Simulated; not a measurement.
BeMe(OMe) (C₂H₆BeO) was relaxed with r2SCAN-D4 (def2-TZVP) in these states: charge +1 doublet, neutral singlet. The geometries follow in no particular order.

A:

Cartesian coordinates in Å:
```
Be 0.5600 0.0659 0.0457
C 2.2311 0.2649 0.1772
H 2.5130 0.7787 1.1018
H 2.6411 0.8546 -0.6490
H 2.7610 -0.6930 0.1744
O -0.8146 -0.0980 -0.0636
C -2.1839 -0.2592 -0.1734
H -2.7080 0.3390 0.5806
H -2.4649 -1.3089 -0.0310
H -2.5349 0.0561 -1.1627
```

B:

Cartesian coordinates in Å:
```
Be -0.456 -0.512 0.121
C -0.826 -2.025 -0.771
H -1.177 -1.779 -1.769
H -1.609 -2.136 0.009
H 0.035 -2.682 -0.688
O 0.158 0.679 0.423
C 0.835 1.882 0.611
H 0.470 2.635 -0.086
H 1.912 1.719 0.506
H 0.658 2.218 1.644
```

Q: Judge from the bond lengths which geometry belongs to which state (an estimate).

A: A is the neutral singlet (Be1–C2 1.688 Å, C2–H4 1.095 Å, Be1–O6 1.389 Å); B is the charge +1 doublet (Be1–C2 1.794 Å, C2–H4 1.111 Å, Be1–O6 1.374 Å).

Of two timed runs behind this (r2SCAN-D4/def2-TZVP relaxation; inputs of 10 atoms), the shorter needed 7.5 s of wall time and the longer 46 s, on 4 threads of Arm Neoverse V1. The hosts were shared, so the times are rough. The program was a development build.
